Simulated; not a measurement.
The numbers below are computed, except where a source is named.
The terbium ion Tb+, 64 electrons, occupied as [Xe] 4f9 5d1 (not the ground configuration).

Code: a radial shooting solver on a logarithmic mesh with Libxc functionals. Model: non-relativistic Kohn-Sham, BLYP, spin-polarised, spherical densities, point nucleus; open shells are filled with parallel spins first (spin-orbit coupling, left out, can overturn this in heavy ions); relativity is left out, which matters for an element this heavy.

Energy parts (hartree):
| part | energy |
|---|---|
| total | -11230.2729 |
| kinetic | 11227.3870 |
| electron-nucleus | -26664.1928 |
| Hartree | 4453.1827 |
| exchange-correlation | -246.6498 |

Orbitals (lengths in bohr, moments of r in powers of bohr; r(max) is where P^2 peaks; r(90%) holds 90 % of the orbital's charge):
orbital  occ.  eigenvalue (hartree)  r(90%)   r(max)
1s up       1             -1787.190  0.0415  0.01547
1s down     1             -1787.190  0.0415  0.01547
2s up       1             -285.4675   0.152  0.08471
2s down     1             -285.4641   0.152  0.08471
2p up       3             -271.8400   0.136  0.06592
2p down     3             -271.8379   0.136  0.06592
3s up       1             -63.06185   0.374   0.2356
3s down     1             -62.97673   0.373   0.2355
3p up       3             -56.96395   0.366   0.2230
3p down     3             -56.88632   0.366   0.2229
3d up       5             -45.59317   0.338   0.1777
3d down     5             -45.53679   0.338   0.1776
4s up       1             -12.34302   0.828   0.5370
4s down     1             -12.18301   0.829   0.5370
4p up       3              -9.94564   0.858   0.5418
4p down     3              -9.78661   0.859   0.5418
4d up       5              -5.66310   0.938   0.5478
4d down     5              -5.50624   0.940   0.5479
4f up       7              -0.43536    1.46   0.5438
4f down     2              -0.29674    1.56   0.5464
5s up       1              -1.67206    2.06    1.263
5s down     1              -1.59785    2.09    1.273
5p up       3              -1.04359    2.40    1.388
5p down     3              -0.98187    2.44    1.403
5d up       1              -0.23175    4.63    2.056
5d down     0              -0.20354    4.97    2.151
6s up       0              -0.27458    5.91    3.542
6s down     0              -0.25897    6.05    3.629
6p up       0              -0.17650    7.52    4.400

The highest occupied level is 5d up at -6.306 eV. The configuration is held as typed, so some empty levels lie below it. The electron density at the nucleus is 1.956e+05 e/bohr^3. The spin density at the nucleus is -0.274 e/bohr^3 (1s 0.000, 2s -0.322, 3s -3.466, 4s 1.032, 5s 2.482). Summed over all electrons, <r^2> = 50.61 bohr^2, which gives a Langevin (diamagnetic) susceptibility term of -40.1 x 10^-6 cm^3/mol.

Cost: the run behind this took 0.38 s of wall time on one thread (processor not recorded).
